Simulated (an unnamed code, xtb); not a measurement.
One start relaxed at several levels (xtb for GFN2-xTB, else the unnamed code in def2-TZVP; the unnamed code runs restricted): Si(Me)Cl3 (intended: SMILES C[Si](Cl)(Cl)Cl), torsions set: H6-C1-Si2-Cl3 = -60 deg.

```xyz
8

C      0.2485    -0.7725     0.6825
Si    -0.1972     0.6116    -0.5373
Cl     0.6931     2.3411     0.0173
Cl     0.4330     0.1142    -2.3942
Cl    -2.2007     0.8881    -0.5783
H      1.3226    -0.9422     0.7193
H     -0.0783    -0.5299     1.6897
H     -0.2212    -1.7105     0.4009
```
Charge 0, spin multiplicity 1.

Bonds are judged by distance (1.2 times the sum of covalent radii, 1.32 for bridging hydrogen, 1.5 where pieces are held stiffly; atoms across a flat four-ring of two O, N, S or halogen bridges, and doubly bridged s-block atoms, are not joined).

```tsv
level	first stationary point	lowering from it (kcal/mol)	final structure	point group	Cl–Si bonds (Å)	C–Si bonds (Å)	C–H bonds (Å)	lowest mode (cm⁻¹)	rough cost (core-s, shared machine)
GFN2-xTB	minimum	0.0	same bonds	C3v	2.023	1.900	1.086	102	-
PBE	minimum	0.0	same bonds	C3v	2.057	1.855	1.099	147	100
PBE0	minimum	0.0	same bonds	C3v	2.040	1.842	1.092	152	400
```
